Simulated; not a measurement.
Two structures of C$_{2}$H$_{6}$F$_{3}$SiZn, doublet, reached by relaxing down either side of one saddle point (PBE0-D4/def2-TZVP). Energies are electronic, without zero-point energy. Program: an electronic-structure code. Basis: def2-TZVPP and def2-QZVPP. Cores are frozen in the correlated methods; orbitals are unrestricted. The 3s and 3p shells of Cu and Zn are frozen; filled d shells are correlated. Extrapolation: Hartree–Fock as exp(−7.88 √X), correlation as X^−2.97. First:

```csv
atom,x (Å),y (Å),z (Å)
H1,0.8022,1.1320,-0.0318
C2,0.2439,0.2057,0.1281
Zn3,-0.9620,-0.1205,-1.3692
C4,-2.1606,-0.4433,-2.8609
Si5,2.1348,0.5168,2.7172
F6,2.5353,-0.9817,2.3882
F7,0.7638,0.4787,3.5129
F8,3.2296,1.0692,3.7247
H9,0.9505,-0.6234,0.2222
H10,-0.3301,0.2923,1.0545
H11,-3.2050,-0.3865,-2.5436
H12,-2.0092,0.2953,-3.6524
H13,-1.9931,-1.4346,-3.2899
```

Second:

H1  (1.904, -0.851, 2.070)
C2  (-0.462, -1.773, 0.521)
Zn3  (-0.952, -0.501, -0.830)
C4  (-1.469, 0.765, -2.197)
Si5  (1.651, 0.514, 1.622)
F6  (2.731, 1.484, 2.234)
F7  (0.238, 1.043, 2.076)
F8  (1.746, 0.654, 0.052)
H9  (0.269, -2.567, 0.373)
H10  (-0.941, -1.836, 1.498)
H11  (-2.479, 1.146, -2.023)
H12  (-0.784, 1.616, -2.208)
H13  (-1.452, 0.306, -3.189)
(Å)

Task: Which bonds change from the first to the second?

Result: C₂H₆Zn ([CH3][Zn][CH3]) + SiF₃ ([F][Si]([F])[F]) → SiHF₃ ([F][SiH]([F])[F]) + C₂H₅Zn ([CH2][Zn][CH3]); bonds formed: H1–Si5; bonds broken: H1–C2.

Task: Give the saddle point's structure and its height above each. (An estimate is asked for; the value comes from the calculation.)

Result: The calculation gives: 14.84 kcal/mol above the first and 14.43 kcal/mol above the second (CCSD(T) at an estimated basis limit (MP2 extrapolated from triple and quadruple zeta, plus CCSD(T) − MP2 in triple zeta)).
```csv
atom,x (Å),y (Å),z (Å)
H1,0.6813,-0.3028,1.1366
C2,-0.1653,-1.3202,0.4871
Zn3,-0.9234,-0.4728,-1.0706
C4,-1.6671,0.4077,-2.6245
Si5,1.6693,0.6382,2.0496
F6,3.1675,0.1240,2.0215
F7,1.2149,0.6643,3.5666
F8,1.6827,2.1401,1.5421
H9,0.5989,-2.0897,0.3640
H10,-0.8044,-1.5472,1.3420
H11,-2.7048,0.7016,-2.4470
H12,-1.1003,1.3091,-2.8720
H13,-1.6491,-0.2523,-3.4954
```

T1 diagnostic: at most 0.015. ⟨S²⟩ of the unrestricted Hartree–Fock references: 0.75 to 0.78 (a pure state has 0.75).

Radical steps of this kind take place in plasma deposition and etching.

Labels in which every atom is bracketed show which atoms are joined, not bond orders.

For scale, one of the runs: CCSD(T)/def2-TZVPP, 345 basis functions, launched by `dft run in.yaml --threads 4 --pin off --events-out ev --progress --plain --max-ram 66560MiB --backend cuda --devices 0, --max-vram 37GiB`. The run took 56 s on 4 CPU threads of an AMD EPYC 7R13 and a share of one NVIDIA H100 (shared host), with 0.93 GiB of host memory at its peak.
